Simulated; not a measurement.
A set of 12 reactions (bond dissociation), with CCSD(T)/CBS values in kJ/mol:

```tsv
reaction	ΔE
`F[Si](F)(S)Cl` → `[SH]`• + `F[Si](F)Cl`•	411.3
`C[SiH](N)Cl` → H• + `C[Si](N)Cl`•	416.1
`[SiH3][SiH2][S][GeH3]` → `[SiH3]`• + `[SiH2][S][GeH3]`•	328.1
`[OH][Au]` → Au• + `[OH]`•	240.8
`N[SiH](O)O` → `[OH]`• + `N[SiH]O`•	587.3
`C[O][In]([O]C)[O]C` → `C[O][In][O]C`• + `C[O]`•	318.7
`C[O][GeH2][C]#N` → `N#[C][GeH2]`• + `C[O]`•	399.8
`[CH3][SbH][C](C)=O` → `C[C]=O`• + `[CH3][SbH]`•	216.0
`S[SiH2][SiH2][GeH3]` → `[SiH2][GeH3]`• + `[SiH2]S`•	326.6
`S[Si]Br` → `[SH]`• + `[Si]Br`•	369.3
`C[N](C)[Ga]([OH])[Cl]` → `[OH][Ga][Cl]`• + `C[N]C`•	357.9
`CC(F)(F)[SiH2]F` → `C[C](F)F`• + `F[SiH2]`•	362.0
```

Program: an electronic-structure code. Geometries: PBE0-D4/def2-TZVP. ΔE: electronic, gas phase. CCSD(T)/CBS adds triple-zeta CCSD(T) − MP2 to the extrapolated MP2 energy (def2 sets, frozen cores). This one scheme is used for every species, atoms too. Functionals use def2-TZVPP. B3LYP here is the variant with VWN-RPA as its local correlation; programs differ in this. Open shells (•) are unrestricted, without spin–orbit coupling. Elements past krypton have def2 core potentials. Bonds to Au, Br, Ga, Ge, In, Sb are less sure, by a few kJ/mol each and by 10 to 20 or more in all where they break to atoms, as the def2 sets lack core-valence functions. Scalar relativity is left out up to krypton. One conformer a species, not always the lowest.

Task: Give the mean, mean absolute and largest difference (level minus CCSD(T)/CBS, kJ/mol) for: PBE-D4, r2SCAN-D4, B3LYP-D4, ωB97X-V, ωB97M-V, PBE0, B3LYP, SCS-MP2/def2-TZVPP, CCSD(T)/def2-TZVPP, HF/def2-QZVPP, MP2/def2-QZVPP, HF/CBS(def2), MP2/CBS(def2), CCSD/CBS(def2). (Estimate.)

Result: Computed: 
| level | mean | mean absolute | largest |
| --- | --- | --- | --- |
| PBE-D4 | -22.6 | 25.7 | -55.0 |
| r2SCAN-D4 | -30.7 | 30.7 | -58.5 |
| B3LYP-D4 | -29.3 | 29.3 | -59.4 |
| ωB97X-V | -10.4 | 11.0 | -22.9 |
| ωB97M-V | -9.6 | 11.0 | -27.3 |
| PBE0 | -32.2 | 32.2 | -55.2 |
| B3LYP | -41.9 | 41.9 | -68.8 |
| SCS-MP2/def2-TZVPP | -1.8 | 8.7 | 25.3 |
| CCSD(T)/def2-TZVPP | -14.3 | 14.3 | -23.8 |
| HF/def2-QZVPP | -130.9 | 130.9 | -205.0 |
| MP2/def2-QZVPP | 12.7 | 15.2 | 42.1 |
| HF/CBS(def2) | -130.9 | 130.9 | -204.3 |
| MP2/CBS(def2) | 18.8 | 20.3 | 47.0 |
| CCSD/CBS(def2) | -10.0 | 10.1 | -22.7 |

The largest T1 diagnostic in the set is 0.030, for `[OH][Au]` (customary mark 0.02).

CCSD(T)/CBS is a level of theory with its own doubt, and the functionals carry their triple-zeta basis error, so these figures describe this set and don't rank the functionals.

Wall-clock times of runs on species here (2 to 16 atoms): PBE-D4/def2-TZVPP single point (31 runs), 0.6 to 6 s each on 2 to 4 threads, plus one NVIDIA H100 GPU for 3 of the runs; wB97X-V/def2-TZVPP single point (31 runs), 0.86 to 14 s each on 2 to 4 threads, plus one NVIDIA H100 GPU for 3 of the runs; MP2/def2-QZVPP single point (22 runs), 3.4 to 56 s each on 2 to 4 threads, plus one NVIDIA H100 GPU for 3 of the runs; PBE0-D4/def2-TZVP vibrational analysis (26 runs), 2.7 s to 3.6 min each on 2 to 4 threads, plus one NVIDIA H100 GPU for 3 of the runs. They ran on various AMD EPYC, Arm Neoverse and Intel Xeon processors (where recorded). Some hosts and some GPUs were shared, so the times are rough. The program was a development build.
